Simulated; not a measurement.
All-electron atom: the polonium ion Po4+ in [Hg]. Calculated with a radial shooting solver on a logarithmic mesh with Libxc functionals: scalar-relativistic Kohn-Sham, r2SCAN, spin-polarised, spherical densities, finite nucleus; meta-GGA in the generalised Kohn-Sham scheme; Fermi nuclear charge, rms radius 5.5628 fm.

X-ray form factor f0, the Fourier transform of the density (f0(0) = 80):

| sin(theta)/lambda (1/angstrom) | f0 (electrons) |
|---|---|
| 0.05 | 79.322 |
| 0.1 | 77.393 |
| 0.15 | 74.493 |
| 0.2 | 70.977 |
| 0.25 | 67.185 |
| 0.3 | 63.378 |
| 0.4 | 56.302 |
| 0.5 | 50.273 |
| 0.6 | 45.247 |
| 0.8 | 37.390 |
| 1 | 31.310 |
| 1.25 | 25.266 |
| 1.5 | 20.772 |
| 2 | 15.627 |

The calculation behind this took 0.33 s (wall time) on one thread (processor not recorded).
